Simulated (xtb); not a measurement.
xtb input (GFN2-xTB):

```bash
xtb mol.xyz --gfn 2 --sp --chrg -1 --uhf 1
```
mol.xyz:
```
3

Sn    -0.02039849    -0.03269684     1.26127392
I      1.12139866    -1.94936602    -0.62789437
I     -1.10215480     1.98021209    -0.56198669
```

Output:

```
-----------------------------------------------------------
     |                   =====================                   |
     |                           x T B                           |
     |                   =====================                   |
     |                         S. Grimme                         |
     |          Mulliken Center for Theoretical Chemistry        |
     |                    University of Bonn                     |
      -----------------------------------------------------------

   xtb is free software: you can redistribute it and/or modify it under
   the terms of the GNU Lesser General Public License as published by
   the Free Software Foundation, either version 3 of the License, or
   (at your option) any later version.

   xtb is distributed in the hope that it will be useful,
   but WITHOUT ANY WARRANTY; without even the implied warranty of
   MERCHANTABILITY or FITNESS FOR A PARTICULAR PURPOSE.  See the
   GNU Lesser General Public License for more details.

   Cite this work as:
   * C. Bannwarth, E. Caldeweyher, S. Ehlert, A. Hansen, P. Pracht,
     J. Seibert, S. Spicher, S. Grimme, WIREs Comput. Mol. Sci., 2020, 11,
     e01493. DOI: 10.1002/wcms.1493

   for GFN2-xTB:
   * C. Bannwarth, S. Ehlert and S. Grimme., J. Chem. Theory Comput., 2019,
     15, 1652-1671. DOI: 10.1021/acs.jctc.8b01176
   for GFN1-xTB:
   * S. Grimme, C. Bannwarth, P. Shushkov, J. Chem. Theory Comput., 2017,
     13, 1989-2009. DOI: 10.1021/acs.jctc.7b00118
   for GFN0-xTB:
   * P. Pracht, E. Caldeweyher, S. Ehlert, S. Grimme, ChemRxiv, 2019, preprint.
     DOI: 10.26434/chemrxiv.8326202.v1
   for GFN-FF:
   * S. Spicher and S. Grimme, Angew. Chem. Int. Ed., 2020, 59, 15665-15673.
     DOI: 10.1002/anie.202004239

   for ALPB and GBSA implicit solvation:
   * S. Ehlert, M. Stahn, S. Spicher, S. Grimme, J. Chem. Theory Comput.,
     2021, 17, 4250-4261. DOI: 10.1021/acs.jctc.1c00471

   for ddCOSMO and CPCM-X implicit solvation:
   * M. Stahn, S. Ehlert, S. Grimme, J. Phys. Chem. A,
     2023, XX, XXXX-XXXX. DOI: 10.1021/acs.jpca.3c04382

   for DFT-D4:
   * E. Caldeweyher, C. Bannwarth and S. Grimme, J. Chem. Phys., 2017,
     147, 034112. DOI: 10.1063/1.4993215
   * E. Caldeweyher, S. Ehlert, A. Hansen, H. Neugebauer, S. Spicher,
     C. Bannwarth and S. Grimme, J. Chem. Phys., 2019, 150, 154122.
     DOI: 10.1063/1.5090222
   * E. Caldeweyher, J.-M. Mewes, S. Ehlert and S. Grimme, Phys. Chem. Chem. Phys.
     2020, 22, 8499-8512. DOI: 10.1039/D0CP00502A

   for sTDA-xTB:
   * S. Grimme and C. Bannwarth, J. Chem. Phys., 2016, 145, 054103.
     DOI: 10.1063/1.4959605

   in the mass-spec context:
   * V. Asgeirsson, C. Bauer and S. Grimme, Chem. Sci., 2017, 8, 4879.
[...]
        15                          0.1650263               4.4906
       ...                                ...                  ...
        27                          0.9058836              24.6503
      -------------------------------------------------------------
                  HL-Gap            0.0744983 Eh            2.0272 eV
             Fermi-level           -0.1108813 Eh           -3.0172 eV

 SCC (total)                   0 d,  0 h,  0 min,  0.005 sec
 SCC setup                      ...        0 min,  0.000 sec (  6.407%)
 Dispersion                     ...        0 min,  0.000 sec (  0.603%)
 classical contributions        ...        0 min,  0.000 sec (  0.261%)
 integral evaluation            ...        0 min,  0.001 sec ( 14.218%)
 iterations                     ...        0 min,  0.003 sec ( 59.346%)
 molecular gradient             ...        0 min,  0.001 sec ( 17.570%)
 printout                       ...        0 min,  0.000 sec (  1.429%)

         :::::::::::::::::::::::::::::::::::::::::::::::::::::
         ::                     SUMMARY                     ::
         :::::::::::::::::::::::::::::::::::::::::::::::::::::
         :: total energy             -10.092126421703 Eh    ::
         :: gradient norm              0.015482675301 Eh/a0 ::
         :: HOMO-LUMO gap              2.027201069569 eV    ::
         ::.................................................::
         :: SCC energy               -10.093671653280 Eh    ::
         :: -> isotropic ES            0.120086026302 Eh    ::
         :: -> anisotropic ES         -0.003866627259 Eh    ::
         :: -> anisotropic XC         -0.006485496845 Eh    ::
         :: -> dispersion             -0.003626539351 Eh    ::
         :: repulsion energy           0.001545231577 Eh    ::
         :: add. restraining           0.000000000000 Eh    ::
         :: total charge              -1.000000000000 e     ::
         :::::::::::::::::::::::::::::::::::::::::::::::::::::

           -------------------------------------------------
          |                Property Printout                |
           -------------------------------------------------

    * Orbital Energies and Occupations

         #    Occupation            Energy/Eh            Energy/eV
      -------------------------------------------------------------
         1        2.0000           -0.5692602             -15.4904
         2        2.0000           -0.5311219             -14.4526
         3        2.0000           -0.5214408             -14.1891
         4        2.0000           -0.2485700              -6.7639
         5        2.0000           -0.2365107              -6.4358
         6        2.0000           -0.2259764              -6.1491
Note: The following floating-point exceptions are signalling: IEEE_UNDERFLOW_FLAG IEEE_DENORMAL
normal termination of xtb
         7        2.0000           -0.2213806              -6.0241
         8        2.0000           -0.2207102              -6.0058
         9        2.0000           -0.2182274              -5.9383
        10        1.0000           -0.0999321              -2.7193 (HOMO)
        11                         -0.0254338              -0.6921 (LUMO)
        12                         -0.0167058              -0.4546
        13                          0.1292572               3.5173
        14                          0.1466827               3.9914
        15                          0.1650263               4.4906
        16                          0.2130567               5.7976
        17                          0.2457340               6.6868
        18                          0.2580085               7.0208
        19                          0.2607220               7.0946
        20                          0.2619505               7.1280
        21                          0.2733067               7.4371
       ...                                ...                  ...
        27                          0.9058836              24.6503
      -------------------------------------------------------------
                  HL-Gap            0.0744983 Eh            2.0272 eV
             Fermi-level           -0.1108813 Eh           -3.0172 eV

     #   Z          covCN         q      C6AA      α(0)
     1  50 Sn       1.665     0.037   474.125    46.823
     2  53 I        0.834    -0.519   412.075    35.043
     3  53 I        0.834    -0.519   412.075    35.043

 Mol. C6AA /au·bohr⁶  :       3860.017815
 Mol. C8AA /au·bohr⁸  :     397467.337984
 Mol. α(0) /au        :        116.909618

Wiberg/Mayer (AO) data.
largest (>0.10) Wiberg bond orders for each atom

 ---------------------------------------------------------------------------
     #   Z sym  total        # sym  WBO       # sym  WBO       # sym  WBO
 ---------------------------------------------------------------------------
     1  50 Sn   1.598 --     2 I    0.799     3 I    0.799
     2  53 I    0.804 --     1 Sn   0.799
     3  53 I    0.804 --     1 Sn   0.799
 ---------------------------------------------------------------------------

Topologies differ in total number of bonds
Writing topology from bond orders to xtbtopo.mol

molecular dipole:
                 x           y           z       tot (Debye)
 q only:       -0.020      -0.033       1.254
   full:       -0.036      -0.057       2.209       5.618
molecular quadrupole (traceless):
                xx          xy          yy          xz          yz          zz
 q only:        3.123      12.134     -11.456       0.230      -0.317       8.333
  q+dip:        5.057      19.259     -18.083       0.370      -0.495      13.026
   full:        3.761      17.719     -17.527       0.297      -0.525      13.766

           -------------------------------------------------
          | TOTAL ENERGY              -10.092126421703 Eh   |
          | GRADIENT NORM               0.015482675301 Eh/α |
          | HOMO-LUMO GAP               2.027201069569 eV   |
           -------------------------------------------------

------------------------------------------------------------------------
------------------------------------------------------------------------
 total:
 SCF:
```
